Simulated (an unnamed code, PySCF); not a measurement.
Energy difference 2 R1 → P1 + P2, each structure at its B3LYP-D3(BJ)/def2-TZVP stationary point, reached from a drawn start (curvature not checked).
P1, Br4OW (SMILES [O]=[W]([Br])([Br])([Br])[Br]) (charge 0, multiplicity 1):
```xyz
6

W      0.109    -0.001     0.000
Br    -0.473     0.009     2.403
Br    -0.476    -0.003    -2.403
O      1.788    -0.011    -0.001
Br    -0.459     2.406    -0.006
Br    -0.488    -2.401     0.006
```
R1, Br3OW (SMILES [O]=[W]([Br])([Br])[Br]) (charge 0, multiplicity 2):
```xyz
5

W      0.066     0.199     0.065
O      1.107     1.026     1.104
Br     1.397    -1.390    -1.203
Br    -1.355     1.537    -1.368
Br    -1.216    -1.373     1.403
```
P2, Br2OW (SMILES [O]=[W]([Br])[Br]) (charge 0, multiplicity 3):
```csv
atom,x (Å),y (Å),z (Å)
W,0.1657,-0.0008,-0.0030
O,1.8518,-0.0078,-0.0331
Br,-0.9996,2.1412,0.0114
Br,-1.0178,-2.1326,0.0246
```

P less R. No zero-point or thermal terms; singlets are restricted closed shells; open shells are unrestricted; no spin–orbit coupling. The spin states of the d-block species are the ones drawn and need not be the lowest.

Cores are frozen in the correlated methods. In cc and def2 sets filled d and f shells under p-block atoms count as core. CBS: X⁻³ extrapolation of the correlation energy, Hartree–Fock from the larger set.

Codes used: the unnamed code with Gaussian orbitals; PySCF for the D3/D4 terms. Each number belongs to the level named beside it. Elements past Kr take the def2 small-core potentials, without spin–orbit coupling.

Question: What reaction energy does PBE-D4/def2-TZVPP give?

Answer: 20.2 kcal/mol

Question: Give the reaction energy at the level revPBE/def2-TZVPP.

Answer: 20.7 kcal/mol

Question: What is the computed reaction energy (MP2/CBS(def2-TZVPP, def2-QZVPP) + ΔCCSD(T)/def2-TZVPP)?

Answer: 23.3 kcal/mol
